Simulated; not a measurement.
Species: SnH$_{2}$, charge 0, singlet. The singlet is the ground state of stannylene; no result for the triplet is given here. SnH2 (SMILES [SnH2]).
B3LYP-D3(BJ)/def2-TZVP minimum from the program:
```xyz
3

Sn     0.0062     0.0000     0.0478
H     -0.1481    -1.2656    -1.1952
H     -0.1642     1.2649    -1.1939
```

Total energies in def2-QZVPP, 6 correlated electrons, 9 frozen orbitals. Radicals and triplets start from unrestricted determinants; spin-orbit coupling is neglected. Correlated methods leave the cores frozen (noble-gas shells, and filled d and f shells in the p block). Past Kr the def2 sets carry scalar-relativistic core potentials. Spin-orbit terms, left out, reach several kcal/mol for Br and I, and more for heavier atoms. The restricted determinant of H2Sn ([SnH2], singlet) is unstable towards broken spin symmetry in at least one set run.

| method | program | energy (Eh) | minus CCSDT(Q) (mEh) |
|---|---|---|---|
| HF | unnamed code | -214.47720 | 126.96 |
| MP2 | unnamed code | -214.57805 | 26.12 |
| CCSD | unnamed code | -214.60031 | 3.86 |
| CCSD(T) | unnamed code | -214.60346 | 0.71 |
| CCSDT(Q) | unnamed code | -214.60416 | 0.00 |

Rough core times of the program's runs on a shared machine: CCSD(T) under 20 s, CCSDT(Q) 2 min.
